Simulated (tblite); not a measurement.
Compound: C5H8GeO2S.
SMILES with atom numbers: `[CH2:1]=[C:2]([CH2:3][OH:4])[Ge@@H:5]1[O:6][CH:7]=[CH:8][S:9]1` (hydrogens: H10, H11 on C1; H12, H13 on C3; H14 on O4; H15 on Ge5; H16 on C7; H17 on C8)

Computed with GFN2-xTB (tblite), gas phase: L-BFGS steps from a force-field or distance-geometry start until the largest atomic force falls under 0.01 eV/Å.

Step 43: E = -763.7027 eV
```
atom  x, y, z in Å  |  force x, y, z in eV/Å
C1     -1.0678   -0.5985    1.5791    0.015  -0.013  -0.012
C2     -1.0994   -0.0632    0.3710   -0.009  -0.009  -0.009
C3     -2.3891    0.2664   -0.3202    0.002  -0.001   0.001
O4     -2.9120    1.4325    0.2800    0.020   0.013  -0.018
Ge5     0.5983    0.3898   -0.5730   -0.059  -0.027  -0.028
O6      1.5969   -1.1320   -0.5568   -0.018   0.015  -0.012
C7      2.8463   -0.9902   -0.0637    0.008  -0.005  -0.013
C8      3.3101    0.1720    0.3711   -0.006  -0.001   0.004
S9      2.2506    1.5899    0.3144    0.029  -0.017   0.028
H10    -0.1313   -0.7981    2.0779    0.000   0.018   0.026
H11    -1.9691   -0.8599    2.1129    0.023  -0.009   0.001
H12    -3.0888   -0.5748   -0.2135   -0.009   0.010   0.010
H13    -2.2050    0.4328   -1.3942   -0.001   0.001   0.004
H14    -3.7687    1.6349   -0.1109    0.016   0.010  -0.021
H15     0.3111    0.6848   -2.0629   -0.013  -0.015   0.037
H16     3.4185   -1.9066   -0.0448    0.021   0.005  -0.017
H17     4.2921    0.3321    0.7700   -0.022   0.027   0.017
```

Step 44: E = -763.7031 eV
```
atom  x, y, z in Å  |  force x, y, z in eV/Å
C1     -1.0697   -0.6003    1.5812    0.012  -0.009  -0.019
C2     -1.1017   -0.0632    0.3741    0.016  -0.018  -0.020
C3     -2.3893    0.2660   -0.3207    0.002  -0.002   0.006
O4     -2.9101    1.4350    0.2748    0.019   0.029  -0.016
Ge5     0.5968    0.3896   -0.5702   -0.037  -0.020  -0.002
O6      1.5966   -1.1328   -0.5545   -0.018   0.028  -0.010
C7      2.8473   -0.9895   -0.0643    0.003   0.000  -0.020
C8      3.3112    0.1733    0.3695   -0.006  -0.012   0.003
S9      2.2509    1.5915    0.3167    0.023  -0.049   0.018
H10    -0.1337   -0.7991    2.0806    0.011   0.017   0.026
H11    -1.9700   -0.8644    2.1144    0.005  -0.010   0.008
H12    -3.0911   -0.5725   -0.2121   -0.017  -0.005   0.014
H13    -2.2023    0.4267   -1.3951   -0.003   0.009   0.005
H14    -3.7666    1.6387   -0.1158    0.018   0.005  -0.025
H15     0.3087    0.6872   -2.0588   -0.013  -0.017   0.029
H16     3.4211   -1.9054   -0.0487    0.014   0.016  -0.014
H17     4.2950    0.3311    0.7653   -0.028   0.037   0.018
```

Step 45: E = -763.7036 eV
```
atom  x, y, z in Å  |  force x, y, z in eV/Å
C1     -1.0716   -0.6026    1.5834    0.007  -0.006  -0.019
C2     -1.1041   -0.0639    0.3771    0.035  -0.026  -0.024
C3     -2.3894    0.2655   -0.3212    0.000  -0.004   0.009
O4     -2.9074    1.4384    0.2685    0.020   0.040  -0.015
Ge5     0.5943    0.3889   -0.5671    0.001  -0.005   0.031
O6      1.5960   -1.1331   -0.5522   -0.012   0.035  -0.008
C7      2.8484   -0.9887   -0.0653   -0.005   0.004  -0.027
C8      3.3122    0.1745    0.3678   -0.005  -0.025   0.001
S9      2.2516    1.5924    0.3199    0.000  -0.071   0.004
H10    -0.1362   -0.8001    2.0840    0.021   0.017   0.020
H11    -1.9707   -0.8694    2.1166   -0.011  -0.010   0.010
H12    -3.0942   -0.5698   -0.2105   -0.023  -0.017   0.017
H13    -2.1993    0.4198   -1.3961   -0.008   0.016   0.007
H14    -3.7639    1.6430   -0.1218    0.021   0.000  -0.028
H15     0.3056    0.6896   -2.0537   -0.014  -0.017   0.013
H16     3.4242   -1.9037   -0.0536    0.004   0.025  -0.011
H17     4.2975    0.3310    0.7605   -0.030   0.043   0.019
```

Step 46: E = -763.7044 eV
```
atom  x, y, z in Å  |  force x, y, z in eV/Å
C1     -1.0739   -0.6061    1.5864   -0.001  -0.004  -0.009
C2     -1.1071   -0.0657    0.3809    0.044  -0.033  -0.022
C3     -2.3897    0.2646   -0.3218   -0.002  -0.007   0.012
O4     -2.9030    1.4440    0.2591    0.023   0.043  -0.016
Ge5     0.5909    0.3877   -0.5622    0.050   0.019   0.064
O6      1.5950   -1.1328   -0.5494   -0.003   0.033  -0.007
C7      2.8497   -0.9875   -0.0675   -0.014   0.005  -0.035
C8      3.3136    0.1759    0.3656   -0.002  -0.036   0.000
S9      2.2523    1.5923    0.3247   -0.036  -0.080  -0.010
H10    -0.1391   -0.8015    2.0891    0.027   0.018   0.006
H11    -1.9713   -0.8762    2.1203   -0.027  -0.008   0.006
H12    -3.0993   -0.5659   -0.2080   -0.023  -0.023   0.023
H13    -2.1951    0.4103   -1.3974   -0.015   0.021   0.012
H14    -3.7595    1.6493   -0.1309    0.026  -0.005  -0.031
H15     0.3008    0.6927   -2.0460   -0.015  -0.017  -0.007
H16     3.4283   -1.9011   -0.0610   -0.007   0.028  -0.010
H17     4.3003    0.3320    0.7545   -0.026   0.046   0.021
```

Question: Estimate the geometry and energy of step 47. (The exact step hangs on the optimiser's Hessian estimate; all steps are aligned on step 46, rigid shifts and turns removed.)

Answer: E = -763.7055 eV, largest force 0.138 eV/Å
```
atom  x, y, z in Å  |  force x, y, z in eV/Å
C1     -1.0770   -0.6115    1.5908   -0.013  -0.005   0.012
C2     -1.1110   -0.0692    0.3862    0.038  -0.038  -0.008
C3     -2.3901    0.2631   -0.3225   -0.002  -0.012   0.015
O4     -2.8955    1.4531    0.2444    0.031   0.030  -0.021
Ge5     0.5865    0.3861   -0.5537    0.098   0.048   0.084
O6      1.5934   -1.1317   -0.5454    0.011   0.020  -0.009
C7      2.8516   -0.9856   -0.0714   -0.022   0.002  -0.041
C8      3.3156    0.1773    0.3623    0.002  -0.041   0.001
S9      2.2525    1.5906    0.3320   -0.075  -0.068  -0.019
H10    -0.1428   -0.8035    2.0970    0.026   0.019  -0.019
H11    -1.9722   -0.8862    2.1263   -0.040  -0.001  -0.005
H12    -3.1076   -0.5601   -0.2040   -0.012  -0.018   0.030
H13    -2.1893    0.3962   -1.3992   -0.026   0.023   0.024
H14    -3.7522    1.6586   -0.1456    0.034  -0.010  -0.032
H15     0.2934    0.6966   -2.0341   -0.014  -0.015  -0.028
H16     3.4340   -1.8968   -0.0729   -0.017   0.022  -0.009
H17     4.3038    0.3348    0.7462   -0.016   0.042   0.022
```

The energy changes by -0.0011 eV. The first-order estimate −F·Δx gives -0.0015 eV and the mean of the old and new forces, exact on a quadratic surface, -0.0011 eV. The step makes an angle of 80° with the force vector and moves no atom by more than 0.019 Å.

What follows is the cost of the whole relaxation. On Arm Neoverse N1, one thread, shared host with 64 logical CPUs at a one-minute load of 49, this took 2.9 s wall.
